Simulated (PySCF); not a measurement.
Isomers of C3H12OSi3, mass 148.020 u with the commonest isotopes. Method used: PBE0-D3(BJ)/def2-SVP geometry optimisation, gas phase (PySCF 2.14.0). One conformer each, none proved a minimum here; rigid rotors.

Question: Order these by out-of-plane moment Σ m c² = (Ia + Ib − Ic)/2, largest first.
A. `[CH3:1][C:2](=[O:3])[SiH2:4][CH:5]([SiH3:6])[SiH3:7]` with C1–C2–Si4–C5 -163°, C2–Si4–C5–Si6 -50°
B. `[SiH3:1][SiH2:2][O:3][SiH2:4][CH:5]1[CH2:6][CH2:7]1` with Si1–Si2–O3–Si4 180°, Si2–O3–Si4–C5 174°, O3–Si4–C5–C6 -152°
C. `[CH2:1]=[CH:2][CH2:3][SiH2:4][O:5][SiH2:6][SiH3:7]` with C1–C2–C3–Si4 -110°, C2–C3–Si4–O5 58°, C3–Si4–O5–Si6 2°, Si4–O5–Si6–Si7 51°
D. `[CH2:1]=[CH:2][CH2:3][Si@H:4]([SiH3:5])[O:6][SiH3:7]` with C1–C2–C3–Si4 97°, C2–C3–Si4–Si5 60°, C3–Si4–O6–Si7 75°

Answer: A (95.39 u·Å²), D (93.15 u·Å²), C (81.50 u·Å²), B (25.55 u·Å²).

Question: Order these by rotational constant B, largest first.
A. `[CH3:1][C:2](=[O:3])[SiH2:4][CH:5]([SiH3:6])[SiH3:7]` with C1–C2–Si4–C5 -163°, C2–Si4–C5–Si6 -50°
B. `[CH2:1]=[CH:2][CH2:3][Si@H:4]([SiH3:5])[O:6][SiH3:7]` with C1–C2–C3–Si4 97°, C2–C3–Si4–Si5 60°, C3–Si4–O6–Si7 75°
C. `[SiH3:1][SiH2:2][O:3][SiH2:4][CH:5]1[CH2:6][CH2:7]1` with Si1–Si2–O3–Si4 180°, Si2–O3–Si4–C5 174°, O3–Si4–C5–C6 -152°

Answer: B (1171 MHz), A (981.3 MHz), C (572.4 MHz).

Question: Order these by rotational constant C, largest first.
A. `[CH2:1]=[CH:2][CH2:3][SiH2:4][O:5][SiH2:6][SiH3:7]` with C1–C2–C3–Si4 -110°, C2–C3–Si4–O5 58°, C3–Si4–O5–Si6 2°, Si4–O5–Si6–Si7 51°
B. `[SiH3:1][SiH2:2][O:3][SiH2:4][CH:5]1[CH2:6][CH2:7]1` with Si1–Si2–O3–Si4 180°, Si2–O3–Si4–C5 174°, O3–Si4–C5–C6 -152°
C. `[CH3:1][C:2](=[O:3])[SiH2:4][CH:5]([SiH3:6])[SiH3:7]` with C1–C2–Si4–C5 -163°, C2–Si4–C5–Si6 -50°

Answer: C (841.7 MHz), A (760.3 MHz), B (503.4 MHz).

```json
{"SMILES": "[SiH3][SiH2]O[SiH2]C1CC1", "point group": "C1", "Ia (u·Å²)": "172.14", "Ib (u·Å²)": "882.99", "Ic (u·Å²)": "1004.03", "κ": "-0.94", "μa (D)": "0.82", "μb (D)": "0.33", "μc (D)": "0.06"}
{"SMILES": "CC(=O)[SiH2]C([SiH3])[SiH3]", "point group": "C1", "Ia (u·Å²)": "276.17", "Ib (u·Å²)": "515.03", "Ic (u·Å²)": "600.42", "κ": "-0.72", "μa (D)": "1.53", "μb (D)": "1.53", "μc (D)": "1.44"}
{"SMILES": "C=CC[Si@H]([SiH3])O[SiH3]", "point group": "C1", "Ia (u·Å²)": "367.03", "Ib (u·Å²)": "431.53", "Ic (u·Å²)": "612.26", "κ": "0.25", "μa (D)": "0.02", "μb (D)": "0.90", "μc (D)": "0.08"}
{"SMILES": "C=CC[SiH2]O[SiH2][SiH3]", "point group": "C1", "Ia (u·Å²)": "305.28", "Ib (u·Å²)": "522.47", "Ic (u·Å²)": "664.75", "κ": "-0.54", "μa (D)": "0.64", "μb (D)": "0.56", "μc (D)": "0.18"}
```

Run times: 4 timed runs behind this (PBE0-D3(BJ)/def2-SVP geometry optimisation; inputs of 19 atoms) needed 2.6 to 4.8 min of wall time each, on one thread of Arm Neoverse V2 (where recorded). Some hosts were shared, so the times are rough.
